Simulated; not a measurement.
**Reading a saddle point**

A first-order saddle point of CH7AlFN, closed shell, PBE0-D4/def2-TZVP, with one imaginary mode of 1227i cm⁻¹:

Al1  (-0.598, -0.083, -0.145)
H2  (-0.821, 1.520, 0.665)
C3  (0.689, 0.040, -1.588)
F4  (-2.125, -0.696, -0.356)
H5  (-0.419, 0.888, 1.349)
N6  (0.011, -0.413, 1.610)
H7  (0.281, 0.582, -2.445)
H8  (1.601, 0.558, -1.276)
H9  (0.979, -0.955, -1.942)
H10  (-0.580, -0.889, 2.278)
H11  (0.983, -0.551, 1.852)
(Å)

Basis: def2-TZVPP and def2-QZVPP; cores frozen in the correlated methods. Extrapolation: Hartree–Fock as exp(−7.88 √X), correlation as X^−2.97.

(1) Which contacts change along the imaginary mode, and what lies on either side? (Judge from chemistry; the calculation decides.)

(2) Which side is lower, and how far does the saddle lie above each? (Judge from chemistry; the value comes from the calculation.)

T1 diagnostic: at most 0.012.

## Answers

(1) By the calculation: The step is CH₄AlF ([CH3][AlH][F]) + NH₃ → CH₅AlFN ([CH3][Al]([NH2])[F]) + H₂, with the molecules in contact on both sides. Shortening one way: Al1–N6, H2–H5; lengthening the same way: Al1–H2, H5–N6.
| pair | one side (Å) | saddle (Å) | other side (Å) |
| --- | --- | --- | --- |
| Al1–N6 | 2.05 | 1.89 | 1.76 |
| H2–H5 | 3.05 | 1.01 | 0.75 |
| Al1–H2 | 1.60 | 1.81 | 2.57 |
| H5–N6 | 1.01 | 1.40 | 3.01 |

(2) By the calculation: The side with Al1–H2, H5–N6 short is lower by 0.427 eV; the saddle lies 1.397 eV above it and 0.970 eV above the other (CCSD(T) at an estimated basis limit (MP2 extrapolated from triple and quadruple zeta, plus CCSD(T) − MP2 in triple zeta); electronic energies).

The step is the kind of exchange with an N–H group that builds nitride films in atomic layer and chemical vapour deposition.

Labels in which every atom is bracketed show which atoms are joined, not bond orders.

For scale, one of the runs: CCSD(T)/def2-TZVPP, 233 basis functions, launched by `dft run in.yaml --threads 4 --pin off --events-out ev --progress --plain --max-ram 9574MiB`. Hardware: 4 CPU threads of an Intel Xeon, shared host. Wall time 69 s; peak host memory 4.2 GiB.
